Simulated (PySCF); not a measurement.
## Nd(HCOO)3: from a saddle point downhill

PySCF 2.14.0, RKS PBE0, Nd lcecp-1-SVP with ECP49, O def2-SVP, C def2-SVP, H def2-SVP; non-relativistic Hamiltonian with scalar-relativistic core potentials where named; density fitting; no spin-orbit coupling. Relaxed within the symmetry of its start, the geometry (D3h) is

```xyz
13

Nd    0.0000    0.0000    0.0000
O     2.1315    0.0000    1.1000
O     2.1315    0.0000   -1.1000
C     2.7459    0.0000    0.0000
H     3.8566    0.0000    0.0000
O    -1.0657    1.8459    1.1000
O    -1.0657    1.8459   -1.1000
C    -1.3729    2.3780    0.0000
H    -1.9283    3.3399    0.0000
O    -1.0657   -1.8459    1.1000
O    -1.0657   -1.8459   -1.1000
C    -1.3729   -2.3780    0.0000
H    -1.9283   -3.3399    0.0000
```

and its lowest harmonic modes are -50, -6, -6, 43, 69, 69 cm⁻¹ (negative: unstable). It was moved along the lowest mode and relaxed again, within the group D3 that the move left.

(1) Where does it end, and how much lower?

(2) How do the contacts change?

(3) Is the end a minimum?

An lcecp potential fixes the number of 4f electrons, so in runs with it no electron can move into or out of that shell.

State: singlet in the valence, with the 4f electrons in the core potential.

Results:

(1) In D3, 0.002 eV lower, after 9 steps:
```xyz
13

Nd    0.0000    0.0000    0.0000
O     2.1313   -0.1450    1.0903
O     2.1313    0.1450   -1.0903
C     2.7458    0.0000    0.0000
H     3.8565    0.0000    0.0000
O    -0.9401    1.9183    1.0903
O    -1.1913    1.7733   -1.0903
C    -1.3729    2.3779    0.0000
H    -1.9283    3.3399    0.0000
O    -1.1913   -1.7733    1.0903
O    -0.9401   -1.9183   -1.0903
C    -1.3729   -2.3779    0.0000
H    -1.9283   -3.3399    0.0000
```

(2) 
```tsv
contact	saddle (Å)	end (Å)
Nd1–O2 (HCOO)	2.399	2.398
Nd1–O6 (HCOO)	2.399	2.398
Nd1–O10 (HCOO)	2.399	2.398
Nd1–O7 (HCOO)	2.399	2.398
Nd1–O11 (HCOO)	2.399	2.398
```


(3) Yes, as far as the noise of the softest modes lets one tell (those above −25 cm⁻¹ count as noise); lowest modes 49, 56, 64, 64, 67, 67 cm⁻¹.

Timing: 4 timed runs behind this (inputs of 13 atoms) needed 2.7 to 7.3 min of wall time each, on 4 threads of Intel Xeon at 2.5 GHz (Skylake/Cascade Lake). The hosts were shared with other jobs.
